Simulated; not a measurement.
# Nudged elastic band run: BH9N2Si

Input:

```yaml
crystal:
  periodic: [false, false, false]
  atoms:
    - { symbol: B, position_ang: [0.019042, -0.830086, 0.043598] }
    - { symbol: "N", position_ang: [0.07988, -1.432403, 1.318262] }
    - { symbol: H, position_ang: [-0.627784, -2.04906, 1.644581] }
    - { symbol: H, position_ang: [0.801309, -1.266936, 1.984012] }
    - { symbol: "N", position_ang: [1.005956, 0.070312, -0.425285] }
    - { symbol: H, position_ang: [1.836843, 0.300181, 0.073162] }
    - { symbol: H, position_ang: [0.97732, 0.45262, -1.342308] }
    - { symbol: H, position_ang: [-0.904977, -1.086463, -0.669262] }
    - { symbol: Si, position_ang: [-0.147726, 3.355266, 1.148701] }
    - { symbol: H, position_ang: [-1.348713, 2.753592, 0.543678] }
    - { symbol: H, position_ang: [-0.511659, 4.645955, 1.769307] }
    - { symbol: H, position_ang: [0.873754, 3.595938, 0.111304] }
    - { symbol: H, position_ang: [0.402257, 2.464085, 2.187149] }
basis:
  gaussian: { orbitals: "6-31G*" }
hamiltonian:
  xc: hf
neb:
  order_check: false
  images: 7
  f_tol: 0.03
  max_iterations: 60
  final_atoms:
    - { symbol: B, position_ang: [0.13500418, 0.6871658, -0.54659599] }
    - { symbol: "N", position_ang: [-0.13161349, -0.25103747, 2.3998] }
    - { symbol: H, position_ang: [-0.88776174, -0.90013692, 2.28999827] }
    - { symbol: H, position_ang: [0.70850584, -0.78432335, 2.52086108] }
    - { symbol: "N", position_ang: [1.45291061, 0.36292003, -0.86696556] }
    - { symbol: H, position_ang: [1.70364487, -0.48042723, -1.33434841] }
    - { symbol: H, position_ang: [2.23796333, 0.92834018, -0.63125621] }
    - { symbol: H, position_ang: [-0.71030695, -0.08684939, -0.88787109] }
    - { symbol: Si, position_ang: [-0.3455449, 2.43837885, 0.3744723] }
    - { symbol: H, position_ang: [-1.58773381, 2.35716628, 1.17609037] }
    - { symbol: H, position_ang: [0.7413291, 2.92235496, 1.26437125] }
    - { symbol: H, position_ang: [-0.56759726, 3.52356792, -0.62125593] }
    - { symbol: H, position_ang: [-0.29329779, 0.25588133, 3.24959893] }
  initial_path:
    images:
      - { positions_ang: [[0.019042, -0.830086, 0.043598], [0.07988, -1.432403, 1.318262], [-0.627784, -2.04906, 1.644581], [0.801309, -1.266936, 1.984012], [1.005956, 0.070312, -0.425285], [1.836843, 0.300181, 0.073162], [0.97732, 0.45262, -1.342308], [-0.904977, -1.086463, -0.669262], [-0.147726, 3.355266, 1.148701], [-1.348713, 2.753592, 0.543678], [-0.511659, 4.645955, 1.769307], [0.873754, 3.595938, 0.111304], [0.402257, 2.464085, 2.187149]] }
      - { positions_ang: [[0.02374965, -0.61657731, 0.02278671], [0.06548801, -1.09012968, 1.45326757], [-0.68281884, -1.63474798, 1.82509177], [0.82194833, -0.89607413, 2.09020662], [1.10083769, 0.08037811, -0.51907886], [1.84989848, 0.03103924, -0.21742469], [1.18387301, 0.60366066, -1.26473946], [-0.92547236, -0.81182377, -0.66300724], [-0.19341308, 3.03982455, 1.05221448], [-1.43672345, 2.68935134, 0.52286285], [-0.41633867, 4.00903682, 1.8792272], [0.80539408, 3.45453267, 0.11853397], [0.25907914, 2.11453048, 2.08695808]] }
      - { positions_ang: [[0.02845731, -0.40306862, 0.00197541], [0.05109603, -0.74785635, 1.58827314], [-0.73785367, -1.22043596, 2.00560253], [0.84258766, -0.52521227, 2.19640124], [1.19571938, 0.09044423, -0.61287272], [1.86295395, -0.23810253, -0.50801138], [1.39042601, 0.75470133, -1.18717092], [-0.94596771, -0.53718455, -0.65675248], [-0.23910015, 2.7243831, 0.95572796], [-1.52473391, 2.62511068, 0.5020477], [-0.32101833, 3.37211864, 1.98914741], [0.73703417, 3.31312734, 0.12576394], [0.11590128, 1.76497596, 1.98676715]] }
      - { positions_ang: [[0.03316496, -0.18955994, -0.01883588], [0.03670404, -0.40558303, 1.72327872], [-0.79288851, -0.80612393, 2.1861133], [0.86322698, -0.1543504, 2.30259586], [1.29060107, 0.10051034, -0.70666658], [1.87600943, -0.50724429, -0.79859807], [1.59697902, 0.90574199, -1.10960238], [-0.96646307, -0.26254532, -0.65049772], [-0.28478723, 2.40894165, 0.85924145], [-1.61274436, 2.56087003, 0.48123255], [-0.225698, 2.73520046, 2.09906761], [0.66867425, 3.171722, 0.13299391], [-0.02727658, 1.41542144, 1.88657623]] }
      - { positions_ang: [[0.03787261, 0.02394875, -0.03964717], [0.02231206, -0.06330971, 1.85828429], [-0.84792335, -0.39181191, 2.36662407], [0.88386631, 0.21651146, 2.40879048], [1.38548275, 0.11057645, -0.80046044], [1.8890649, -0.77638606, -1.08918476], [1.80353203, 1.05678266, -1.03203383], [-0.98695842, 0.01209391, -0.64424296], [-0.3304743, 2.0935002, 0.76275493], [-1.70075482, 2.49662937, 0.46041741], [-0.13037767, 2.09828229, 2.20898781], [0.60031434, 3.03031667, 0.14022389], [-0.17045445, 1.06586693, 1.78638531]] }
      - { positions_ang: [[0.0621555, 0.18975301, -0.16638438], [-0.01616933, -0.11024165, 1.99366322], [-0.85788295, -0.51889316, 2.34746762], [0.84002619, -0.03369724, 2.43680813], [1.40233972, 0.17366235, -0.81708672], [1.84270989, -0.70239635, -1.15047567], [1.91213985, 1.02467204, -0.93183943], [-0.91779555, -0.01264192, -0.70515], [-0.33424195, 2.17971986, 0.66568427], [-1.67249957, 2.46176359, 0.63933565], [0.08754903, 2.30430046, 1.97283367], [0.30833644, 3.15362948, -0.05014607], [-0.20116528, 0.86337053, 2.15218871]] }
      - { positions_ang: [[0.0864384, 0.35555727, -0.29312158], [-0.05465072, -0.15717359, 2.12904214], [-0.86784254, -0.64597441, 2.32831117], [0.79618608, -0.28390594, 2.46482578], [1.41919668, 0.23674824, -0.833713], [1.79635489, -0.62840664, -1.21176659], [2.02074768, 0.99256142, -0.83164502], [-0.84863269, -0.03737774, -0.76605703], [-0.3380096, 2.26593953, 0.56861362], [-1.64424431, 2.42689782, 0.81825389], [0.30547572, 2.51031862, 1.73667953], [0.01635854, 3.2769423, -0.24051602], [-0.23187612, 0.66087413, 2.51799212]] }
      - { positions_ang: [[0.11072129, 0.52136154, -0.41985878], [-0.0931321, -0.20410553, 2.26442107], [-0.87780214, -0.77305566, 2.30915472], [0.75234596, -0.53411465, 2.49284343], [1.43605365, 0.29983414, -0.85033928], [1.74999988, -0.55441693, -1.2730575], [2.12935551, 0.9604508, -0.73145062], [-0.77946982, -0.06211356, -0.82696406], [-0.34177725, 2.35215919, 0.47154296], [-1.61598906, 2.39203205, 0.99717213], [0.52340241, 2.71633679, 1.50052539], [-0.27561936, 3.40025511, -0.43088598], [-0.26258695, 0.45837773, 2.88379552]] }
      - { positions_ang: [[0.13500418, 0.6871658, -0.54659599], [-0.13161349, -0.25103747, 2.3998], [-0.88776174, -0.90013692, 2.28999827], [0.70850584, -0.78432335, 2.52086108], [1.45291061, 0.36292003, -0.86696556], [1.70364487, -0.48042723, -1.33434841], [2.23796333, 0.92834018, -0.63125621], [-0.71030695, -0.08684939, -0.88787109], [-0.3455449, 2.43837885, 0.3744723], [-1.58773381, 2.35716628, 1.17609037], [0.7413291, 2.92235496, 1.26437125], [-0.56759726, 3.52356792, -0.62125593], [-0.29329779, 0.25588133, 3.24959893]] }
```

Command:

```bash
$ dft run input.yaml --threads 1 --pin off --max-ram 2048MiB --backend cpu --events-out ev --progress --plain --runs-dir out
```

Output, in part (warnings, iteration lines):

```
NEB end point (image 0): max|allowed force component| = 2.367e-2 eV/Å (the criterion of neb.relax_end_points is 1.000e-2)
NEB end point (image 8): max|allowed force component| = 1.440e-2 eV/Å (the criterion of neb.relax_end_points is 1.000e-2)
NEB iter   1: max|band force component| = 2.598e1 eV/Å  barrier→ = 8.3780 eV  barrier← = 7.1202 eV  Δτ_max = 0.2000 Å  (301 SCF iters)
NEB iter   2: max|band force component| = 3.334e0 eV/Å  barrier→ = 4.9047 eV  barrier← = 3.6469 eV  Δτ_max = 0.2000 Å  (216 SCF iters)
NEB iter   3: max|band force component| = 2.345e0 eV/Å  barrier→ = 4.2178 eV  barrier← = 2.9600 eV  Δτ_max = 0.2000 Å  (209 SCF iters)
NEB iter   4: max|band force component| = 1.205e0 eV/Å  barrier→ = 4.2019 eV  barrier← = 2.9440 eV  Δτ_max = 0.2000 Å  (211 SCF iters)
NEB iter   5: max|band force component| = 1.212e0 eV/Å  barrier→ = 4.1974 eV  barrier← = 2.9396 eV  Δτ_max = 0.2000 Å  (211 SCF iters)
NEB iter   6: max|band force component| = 1.072e0 eV/Å  barrier→ = 3.9236 eV  barrier← = 2.6658 eV  Δτ_max = 0.2000 Å  (210 SCF iters)
NEB iter   7: max|band force component| = 1.342e0 eV/Å  barrier→ = 3.3089 eV  barrier← = 2.0511 eV  Δτ_max = 0.0999 Å  (210 SCF iters)
NEB iter   8: max|band force component| = 1.194e0 eV/Å  barrier→ = 3.0124 eV  barrier← = 1.7545 eV  Δτ_max = 0.1000 Å  (204 SCF iters)
NEB iter   9: max|band force component| = 8.627e-1 eV/Å  barrier→ = 2.7568 eV  barrier← = 1.4990 eV  Δτ_max = 0.2000 Å  (211 SCF iters)
NEB iter  10: max|band force component| = 2.275e0 eV/Å  barrier→ = 2.4321 eV  barrier← = 1.1743 eV  Δτ_max = 0.1000 Å  (211 SCF iters)
NEB iter  11: max|band force component| = 1.169e0 eV/Å  barrier→ = 2.2142 eV  barrier← = 0.9564 eV  Δτ_max = 0.1913 Å  (202 SCF iters)
NEB iter  12: max|band force component| = 5.637e-1 eV/Å  barrier→ = 2.3007 eV  barrier← = 1.0428 eV  Δτ_max = 0.1952 Å  (208 SCF iters)
NEB iter  13: max|band force component| = 7.596e-1 eV/Å  barrier→ = 2.1230 eV  barrier← = 0.8652 eV  Δτ_max = 0.1002 Å  (209 SCF iters)
NEB iter  14: max|band force component| = 7.455e-1 eV/Å  barrier→ = 2.0637 eV  barrier← = 0.8058 eV  Δτ_max = 0.1003 Å  (205 SCF iters)
NEB iter  15: max|band force component| = 5.946e-1 eV/Å  barrier→ = 2.0254 eV  barrier← = 0.7676 eV  CI = image 4  Δτ_max = 0.1979 Å  (204 SCF iters)
NEB iter  16: max|band force component| = 1.531e0 eV/Å  barrier→ = 2.0429 eV  barrier← = 0.7851 eV  CI = image 4  Δτ_max = 0.2000 Å  (209 SCF iters)
NEB iter  17: max|band force component| = 2.204e0 eV/Å  barrier→ = 1.9916 eV  barrier← = 0.7338 eV  CI = image 4  Δτ_max = 0.1987 Å  (207 SCF iters)
NEB iter  18: max|band force component| = 3.342e0 eV/Å  barrier→ = 2.4394 eV  barrier← = 1.1816 eV  CI = image 4  Δτ_max = 0.1006 Å  (207 SCF iters)
NEB iter  19: max|band force component| = 3.850e0 eV/Å  barrier→ = 2.5458 eV  barrier← = 1.2879 eV  CI = image 4  Δτ_max = 0.1950 Å  (207 SCF iters)
NEB iter  20: max|band force component| = 4.314e0 eV/Å  barrier→ = 3.0411 eV  barrier← = 1.7832 eV  CI = image 4  Δτ_max = 0.1976 Å  (208 SCF iters)
NEB iter  21: max|band force component| = 4.444e0 eV/Å  barrier→ = 3.1696 eV  barrier← = 1.9117 eV  CI = image 4  Δτ_max = 0.1984 Å  (208 SCF iters)
NEB iter  22: max|band force component| = 4.347e0 eV/Å  barrier→ = 3.5290 eV  barrier← = 2.2711 eV  CI = image 4  Δτ_max = 0.2000 Å  (207 SCF iters)
NEB iter  23: max|band force component| = 4.204e0 eV/Å  barrier→ = 4.1238 eV  barrier← = 2.8659 eV  CI = image 4  Δτ_max = 0.2000 Å  (210 SCF iters)
NEB iter  24: max|band force component| = 4.032e0 eV/Å  barrier→ = 4.4659 eV  barrier← = 3.2081 eV  CI = image 4  Δτ_max = 0.2000 Å  (211 SCF iters)
NEB iter  25: max|band force component| = 3.141e0 eV/Å  barrier→ = 4.6931 eV  barrier← = 3.4352 eV  CI = image 4  Δτ_max = 0.2000 Å  (210 SCF iters)
NEB iter  26: max|band force component| = 2.274e0 eV/Å  barrier→ = 4.8492 eV  barrier← = 3.5914 eV  CI = image 4  Δτ_max = 0.2000 Å  (207 SCF iters)
NEB iter  27: max|band force component| = 1.430e0 eV/Å  barrier→ = 4.9530 eV  barrier← = 3.6951 eV  CI = image 4  Δτ_max = 0.2000 Å  (206 SCF iters)
NEB iter  28: max|band force component| = 1.360e0 eV/Å  barrier→ = 4.7368 eV  barrier← = 3.4790 eV  CI = image 4  Δτ_max = 0.2000 Å  (204 SCF iters)
NEB iter  29: max|band force component| = 1.086e0 eV/Å  barrier→ = 4.5188 eV  barrier← = 3.2610 eV  CI = image 4  Δτ_max = 0.2000 Å  (209 SCF iters)
NEB iter  30: max|band force component| = 1.084e0 eV/Å  barrier→ = 4.3573 eV  barrier← = 3.0995 eV  CI = image 4  Δτ_max = 0.2000 Å  (210 SCF iters)
NEB iter  31: max|band force component| = 1.080e0 eV/Å  barrier→ = 4.3076 eV  barrier← = 3.0498 eV  CI = image 4  Δτ_max = 0.1998 Å  (213 SCF iters)
NEB iter  32: max|band force component| = 7.375e-1 eV/Å  barrier→ = 4.2801 eV  barrier← = 3.0223 eV  CI = image 4  Δτ_max = 0.1984 Å  (212 SCF iters)
NEB iter  33: max|band force component| = 5.532e-1 eV/Å  barrier→ = 4.2310 eV  barrier← = 2.9732 eV  CI = image 4  Δτ_max = 0.2000 Å  (209 SCF iters)
NEB iter  34: max|band force component| = 7.132e-1 eV/Å  barrier→ = 4.1431 eV  barrier← = 2.8852 eV  CI = image 4  Δτ_max = 0.1005 Å  (208 SCF iters)
NEB iter  35: max|band force component| = 8.501e-1 eV/Å  barrier→ = 4.0343 eV  barrier← = 2.7764 eV  CI = image 4  Δτ_max = 0.1004 Å  (210 SCF iters)
NEB iter  36: max|band force component| = 9.301e-1 eV/Å  barrier→ = 3.9728 eV  barrier← = 2.7150 eV  CI = image 4  Δτ_max = 0.1960 Å  (210 SCF iters)
NEB iter  37: max|band force component| = 2.288e0 eV/Å  barrier→ = 4.1021 eV  barrier← = 2.8443 eV  CI = image 4  Δτ_max = 0.1004 Å  (210 SCF iters)
NEB iter  38: max|band force component| = 2.586e0 eV/Å  barrier→ = 4.1204 eV  barrier← = 2.8626 eV  CI = image 4  Δτ_max = 0.2000 Å  (210 SCF iters)
NEB iter  39: max|band force component| = 2.384e0 eV/Å  barrier→ = 3.9777 eV  barrier← = 2.7199 eV  CI = image 4  Δτ_max = 0.2000 Å  (211 SCF iters)
NEB iter  40: max|band force component| = 3.316e0 eV/Å  barrier→ = 3.5573 eV  barrier← = 2.2994 eV  CI = image 4  Δτ_max = 0.1990 Å  (205 SCF iters)
NEB iter  41: max|band force component| = 2.258e0 eV/Å  barrier→ = 3.1482 eV  barrier← = 1.8903 eV  CI = image 4  Δτ_max = 0.1972 Å  (201 SCF iters)
NEB iter  42: max|band force component| = 2.368e0 eV/Å  barrier→ = 2.9316 eV  barrier← = 1.6738 eV  CI = image 4  Δτ_max = 0.2000 Å  (209 SCF iters)
NEB iter  43: max|band force component| = 2.824e0 eV/Å  barrier→ = 2.5580 eV  barrier← = 1.3002 eV  CI = image 4  Δτ_max = 0.1928 Å  (199 SCF iters)
NEB iter  44: max|band force component| = 2.703e0 eV/Å  barrier→ = 2.7801 eV  barrier← = 1.5223 eV  CI = image 4  Δτ_max = 0.1952 Å  (208 SCF iters)
NEB iter  45: max|band force component| = 2.427e0 eV/Å  barrier→ = 2.8652 eV  barrier← = 1.6074 eV  CI = image 4  Δτ_max = 0.1961 Å  (211 SCF iters)
NEB iter  46: max|band force component| = 2.157e0 eV/Å  barrier→ = 2.8605 eV  barrier← = 1.6027 eV  CI = image 4  Δτ_max = 0.2000 Å  (211 SCF iters)
NEB iter  47: max|band force component| = 2.236e0 eV/Å  barrier→ = 2.6636 eV  barrier← = 1.4057 eV  CI = image 4  Δτ_max = 0.2000 Å  (206 SCF iters)
NEB iter  48: max|band force component| = 1.552e0 eV/Å  barrier→ = 2.2804 eV  barrier← = 1.0226 eV  CI = image 4  Δτ_max = 0.1981 Å  (197 SCF iters)
NEB iter  49: max|band force component| = 1.822e0 eV/Å  barrier→ = 2.1685 eV  barrier← = 0.9107 eV  CI = image 4  Δτ_max = 0.0999 Å  (194 SCF iters)
NEB iter  50: max|band force component| = 9.420e-1 eV/Å  barrier→ = 2.0784 eV  barrier← = 0.8205 eV  CI = image 4  Δτ_max = 0.1006 Å  (197 SCF iters)
NEB iter  51: max|band force component| = 7.356e-1 eV/Å  barrier→ = 2.0556 eV  barrier← = 0.7977 eV  CI = image 4  Δτ_max = 0.1997 Å  (203 SCF iters)
NEB iter  52: max|band force component| = 3.598e-1 eV/Å  barrier→ = 2.0279 eV  barrier← = 0.7700 eV  CI = image 4  Δτ_max = 0.1993 Å  (202 SCF iters)
NEB iter  53: max|band force component| = 3.135e-1 eV/Å  barrier→ = 2.0172 eV  barrier← = 0.7594 eV  CI = image 4  Δτ_max = 0.1994 Å  (199 SCF iters)
NEB iter  54: max|band force component| = 2.362e-1 eV/Å  barrier→ = 2.0153 eV  barrier← = 0.7575 eV  CI = image 4  Δτ_max = 0.1986 Å  (214 SCF iters)
NEB iter  55: max|band force component| = 1.302e-1 eV/Å  barrier→ = 2.0066 eV  barrier← = 0.7488 eV  CI = image 4  Δτ_max = 0.1993 Å  (204 SCF iters)
NEB iter  56: max|band force component| = 1.803e-1 eV/Å  barrier→ = 2.0049 eV  barrier← = 0.7471 eV  CI = image 4  Δτ_max = 0.1000 Å  (203 SCF iters)
NEB iter  57: max|band force component| = 2.016e-1 eV/Å  barrier→ = 2.0023 eV  barrier← = 0.7445 eV  CI = image 4  Δτ_max = 0.0999 Å  (204 SCF iters)
NEB iter  58: max|band force component| = 4.227e-1 eV/Å  barrier→ = 2.0010 eV  barrier← = 0.7432 eV  CI = image 4  Δτ_max = 0.0999 Å  (191 SCF iters)
NEB iter  59: max|band force component| = 5.493e-1 eV/Å  barrier→ = 1.9926 eV  barrier← = 0.7347 eV  CI = image 4  Δτ_max = 0.1997 Å  (195 SCF iters)
NEB iter  60: max|band force component| = 6.040e-1 eV/Å  barrier→ = 1.9664 eV  barrier← = 0.7086 eV  CI = image 4  Δτ_max = 0.2000 Å  (213 SCF iters)
Error: NEB band did not converge after 60 iterations: max|band force component| = 6.04e-1 eV/Å (threshold 3.0e-2); raise `neb.max_iterations` in a new run, which can start from the last band evaluated (`neb.initial_path`, with `crystal.atoms` and `neb.final_atoms` set to its first and last images), …
```

It did not converge within its limit. The band didn't meet its force threshold, so its energies are provisional: the largest band force was still 0.60 eV/Å, and over the last iterations the top moved between 1.97 and 2.00 eV. Neighbouring images lie up to 3.5 Å apart, so the band is torn or far too coarse. The orbitals stay closed-shell, which can raise the energy where a bond breaks towards radicals; this wasn't checked here.

Final band (atoms are numbered from 1 in the order of the input):

```csv
image,path coordinate (Å),energy (kcal/mol),B1–N2 (Å),Si9–H13 (Å),B1–Si9 (Å)
0,0.00,0.0,1.41,1.47,4.33
1,3.39,0.7,1.41,1.47,4.48
2,6.78,2.1,1.41,1.47,4.40
3,10.29,0.4,1.41,1.47,3.96
4,13.80,45.3,1.74,2.92,2.08
5,16.79,32.3,1.75,3.19,2.07
6,19.79,29.1,3.06,3.66,2.04
7,22.78,29.8,3.46,4.06,2.04
8,25.77,29.0,3.10,3.61,2.04
```

Run time: 12 min on 1 thread of Arm Neoverse V1, on a shared host, peak memory 0.16 GiB.
